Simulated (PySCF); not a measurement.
Cost of excited-state runs on SMILES C[C@@]1(C(F)(F)F)S[C@@H]1C#N, C₅H₄F₃NS

Bonds (- single, = double, # triple, : aromatic): C1-C2 1.509 Å, C2-C3 1.520 Å, C3-F4 1.340 Å, C3-F5 1.345 Å, C3-F6 1.331 Å, C2-S7 1.806 Å, S7-C8 1.822 Å, C8-C9 1.424 Å, C9#N10 1.143 Å, C8-C2 1.499 Å. C1 carries H11, H12, H13; C8 carries H14. Stereochemistry as in C[C@@]1(C(F)(F)F)S[C@@H]1C#N.

PySCF with density fitting, on 1 thread of an Arm Neoverse V2, shared host. Command: `OMP_NUM_THREADS=1 python excited_run.py task.json out`

(1) How long does each of these runs take, and how much memory?
- magnetisability and related constants, PBE/pcSseg-1; writes grids
- magnetisability and related constants, LDA/pcSseg-1; damping 0.3

Results:

(1) 
```tsv
run	level	basis functions	wall time	peak memory (GiB)
magnetisability and related constants	PBE/pcSseg-1	197	52 s	0.71
magnetisability and related constants	LDA/pcSseg-1	197	38 s	0.73
```
Times from a shared host are rough.
